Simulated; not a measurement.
Reactions of C$_{4}$H$_{6}$O (`C=CCC=O`).

Gas-phase electronic energies from the program, PBE0-D4/def2-TZVP geometries. CBS: MP2 limit from def2 TZ/QZ plus the TZ coupled-cluster correction, frozen cores. This one scheme is used for every species. def2 core potentials past Kr. For Ga, Ge, Sb outer-core shells are correlated without core-valence functions, which leaves a few kJ/mol of doubt a bond. Scalar relativity is left out up to krypton. Each species was taken in one conformer, which may not be the lowest.

| reaction | CCSD(T)/CBS(def2) (kcal/mol) |
| --- | --- |
| `C=CCC=O` + `[NH2][SbH2]` → `O=C[NH][SbH2]` + `C=CC` | -17.5 |
| `C=CCC=O` + HCl → `O=CCCl` + `C=C` | 9.7 |
| `C=CCC=O` + `[SiH3]O[SiH3]` → `C=C[SiH2]O[SiH3]` + `CC=O` | -9.9 |
| `C=CCC=O` + `BO[SiH2]F` → `BO[SiH](F)C=C` + `CC=O` | -11.0 |
| `C=CCC=O` + `[F][GaH2]` → `O=[CH][GaH][F]` + `C=CC` | ? |
| `C=CCC=O` + `FBF` → `C=CCB(F)F` + `C=O` | ? |
| `C=CCC=O` → `C/C=C\C=O` | ? |
| `C=CCC=O` + `C=C[CH2][GeH]([F])[F]` → `C=C[CH2][Ge]([F])([F])[CH2]C=C` + `C=O` | -3.1 |
| `C=CCC=O` → `C=C=C(C)O` | 16.8 |
| `C=CCC=O` → `C#CCOC` | 34.4 |

Q: Fill in the missing values. (Best estimate.)

A: the program gave: `C=CCC=O` + `[F][GaH2]` → `O=[CH][GaH][F]` + `C=CC`: +3.2 kcal/mol; `C=CCC=O` + `FBF` → `C=CCB(F)F` + `C=O`: -3.2 kcal/mol; `C=CCC=O` → `C/C=C\C=O`: -3.7 kcal/mol.

Largest T1 diagnostic: 0.017, for `O=C[NH][SbH2]`.

Wall times of runs on species here: PBE0-D4/def2-TZVP vibrational analysis (19 runs), 1.5 s to 3.6 min each. They ran on 2 to 4 threads of various AMD EPYC, Arm Neoverse and Intel Xeon processors (where recorded), plus one NVIDIA H100 GPU for one of the runs. Some shared hosts and GPUs; development build.
